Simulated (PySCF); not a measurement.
Compound: C4H5B2Br.
Z-matrix (Å and degrees, PBE0-D3(BJ)/def2-SVP geometry), rows numbered from 1:
```
Br
B   1  1.9138
C   2  1.5600  1  119.20
C   3  1.3536  2  118.79  1  -176.32
B   4  1.5673  3  120.29  2     1.51
C   5  1.5676  4  119.76  3    -6.21
C   6  1.3536  5  120.22  4     6.07
H   3  1.0969  2  120.58  1     3.12
H   4  1.0978  3  119.16  2   179.47
H   5  1.2103  4  120.14  3   172.33
H   6  1.0977  5  120.54  4  -175.83
H   7  1.0970  2  120.60  1    -3.17
```

Level: PBE0/pcSseg-1 and PBE0/def2-SVPD in PySCF, non-relativistic, on one gas-phase PBE0-D3(BJ)/def2-SVP geometry that isn't relaxed in the solvent. The solvent is an IEF-PCM continuum (cavity from Bondi-type radii × 1.2). The model holds no explicit solvent molecules, cavitation or dispersion. Spin–orbit coupling is left out although an atom past zinc is present.

Gas phase at PBE0/pcSseg-1: HOMO -7.96 eV, LUMO -3.70 eV, dipole 0.72 D.

Problem. What does the continuum do to the energy, the frontier levels and the dipole at PBE0/pcSseg-1 in benzene and dichloromethane?

Solution. 
```csv
solvent,ε,E(solvent) − E(gas) (kcal/mol),polarisation term (kcal/mol),distortion of the solute (kcal/mol),HOMO (eV),LUMO (eV),dipole (D)
benzene,2.271,-0.67,-0.70,0.03,-7.89,-3.65,0.86
dichloromethane,8.93,-1.26,-1.36,0.10,-7.86,-3.62,0.98
```

The polarisation term is half the interaction of the solute with the surface charges that it induces; the rest is the cost of distorting the solute's density. The sum is the electrostatic part of solvation alone. From benzene to dichloromethane the lowering changes by a factor 1.88, Onsager's factor (ε − 1)/(2ε + 1) by 1.83 and ε itself by 3.9.

Problem. Which Hirshfeld charges (PBE0/pcSseg-1) respond most in benzene (means over atoms taken as equivalent)?

Solution. 
| atoms | environment | gas (e) | solvent (e) | change |
| --- | --- | --- | --- | --- |
| Br1 | bromine bonded to B | -0.041 | -0.049 | -0.008 |
| H9/H11 | vinylic hydrogen | +0.045 | +0.048 | +0.003 |
| H8/H12 | vinylic hydrogen | +0.042 | +0.044 | +0.002 |
| H10 | B–H hydrogen | -0.062 | -0.063 | -0.001 |
| C3/C7 | unsaturated ring CH carbon | -0.100 | -0.101 | -0.001 |
| B5 | ring boron | +0.160 | +0.160 | 0.000 |
| B2 | ring boron | +0.148 | +0.148 | 0.000 |
| C4/C6 | unsaturated ring CH carbon | -0.090 | -0.089 | +0.001 |

Gas phase at PBE0/def2-SVPD: HOMO -7.96 eV, LUMO -3.69 eV, dipole 0.78 D.

Problem. What does the continuum do to the energy, the frontier levels and the dipole at PBE0/def2-SVPD in benzene?

Solution. 
```json
{"solvent": "benzene", "ε": "2.271", "E(solvent) − E(gas) (kcal/mol)": "-0.68", "polarisation term (kcal/mol)": "-0.72", "distortion of the solute (kcal/mol)": "0.04", "HOMO (eV)": "-7.89", "LUMO (eV)": "-3.63", "dipole (D)": "0.93"}
```

Problem. How does the static polarisability (PBE0/def2-SVPD, frozen core, with the continuum's full static response) change?

Solution. 
| medium | isotropic (au) | principal values (au) | ⟨r²⟩ of the electrons (bohr²) |
| --- | --- | --- | --- |
| gas | 96.6 | 59.7, 88.1, 142.1 | 1285.6 |
| benzene | 112.4 | 67.9, 101.3, 168.2 | 1285.5 |

The isotropic value in benzene is 1.16 times the gas-phase one; no cavity-field correction is applied. ⟨r²⟩ is taken about the centre of nuclear charge.

Wall times with 12 atoms in the input: PBE0/pcSseg-1 NMR shielding (3 runs), 35 to 44 s each; TDDFT PBE0/def2-SVPD (2 runs), 46 s to 6.7 min each. They ran on one thread of Arm Neoverse N1. The times give a sense of scale, and aren't a controlled comparison. The hosts were shared with other jobs, which can slow a run.
